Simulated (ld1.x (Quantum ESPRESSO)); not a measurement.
# Th (Z = 90), TM: configuration errors across variants

thorium, norm-conserving Troullier–Martins (Kleinman–Bylander form), made with ld1.x (Quantum ESPRESSO) 7.5 (LDA (PZ), scalar-relativistic). Core [Xe] 4f14 5d10, reference 5f0 6s2 6p6 6d2 7s1.5 7p0.5. Waves: 6s (bound): rc 2.80 bohr; 6p (bound): rc 2.20 bohr; 6d (bound): rc 3.00 bohr; 5f (bound, empty): rc 1.40 bohr. Local part: all-electron potential smoothed inside 2.10 bohr (lloc = -2). Core correction: none.

Occupied shells without a wave of their own: 7p, 7s. They enter only through the test configuration that unscreens the potential.

All-electron excitation energies from the reference (eV): (1) 5f0 6s2 6p6 6d2 7s2 7p0 -1.638; (2) 5f0 6s2 6p6 6d2 7s1 7p0 5.456; (3) 5f0 6s2 6p6 6d2 7s0 7p0 17.936; (4) 5f0 6s2 6p6 6d2.5 7s1.5 7p0 -0.933; (5) 5f0 6s2 6p6 6d1 7s0 7p0 36.965; (6) 5f0 6s2 6p6 6d2 7s1 7p1 1.689; (7) 5f0 6s1 6p6 6d2 7s2 7p0 49.529; (8) 5f0 6s2 6p6 6d2 7s1.5 7p0.5 spin -0.662; (9) 5f0 6s2 6p6 6d2 7s2 7p0 spin -1.992.

Spin tests fill each open shell by Hund’s rule, majority spin first.

For the base: The 7p, 7s levels have no wave, so the channel is fitted at the deeper level alone: the likely source of the large errors.

On the changes marked as counting shells twice: ld1.x takes every shell without a wave as core, so the model core holds the marked electrons as well and exchange and correlation see them twice. This cancels in the reference configuration, but the file is broken for other ones, and its errors say nothing about a proper core correction.

4 further variants failed, have other tests or another functional or relativity, and are left out.

The file “base” misses its own reference levels by 0.4 eV. The file “wave 6d (bound): rc 3.00 bohr becomes 6d (bound): rc 1.84 bohr” misses its own reference levels by 0.4 eV. The file “wave 5f (bound): rc 1.40 bohr becomes 5f (bound): rc 1.42 bohr” misses its own reference levels by 0.4 eV. The file “core correction a·sin(br)/r model core inside 1.50 bohr (7p, 7s counted twice)” misses its own reference levels by 0.4 eV. The file “wave 6s (bound): rc 2.80 bohr becomes 6s (bound): rc 3.14 bohr” misses its own reference levels by 1.2 eV.

Errors AE − PS in meV (a dash: test not solved or not reliable):

```tsv
change	(1)	(2)	(3)	(4)	(5)	(6)	(7)	(8)	(9)	bound ghosts
base	+203	-277	-1082	-3.6	-1467	-227	+321	+17	+209	none
wave 6d (bound): rc 3.00 bohr becomes 6d (bound): rc 1.84 bohr	+203	-277	-1079	-3.4	-1467	-227	+337	+18	+207	none
wave 5f (bound): rc 1.40 bohr becomes 5f (bound): rc 1.42 bohr	+203	-277	-1082	-3.6	-1467	-227	+321	+17	+209	none
core correction a·sin(br)/r model core inside 1.50 bohr (7p, 7s counted twice)	+192	-384	-1488	-13	-2178	-235	+201	-91	+156	none
wave 6s (bound): rc 2.80 bohr becomes 6s (bound): rc 3.14 bohr	+567	-743	-2948	-0.9	-3918	-646	+982	+26	+570	none
```

Task: Give the same row for: wave 6p (bound): rc 2.20 bohr becomes 6p (bound): rc 1.78 bohr.

Result: +206, -271, -1073, -0.8, -1454, -231, +319, +16, +211; bound ghosts: none.

Run times: 6 timed runs behind this took 2.5 to 3.9 s of wall time each (median 2.6 s), on one thread (processor not recorded).
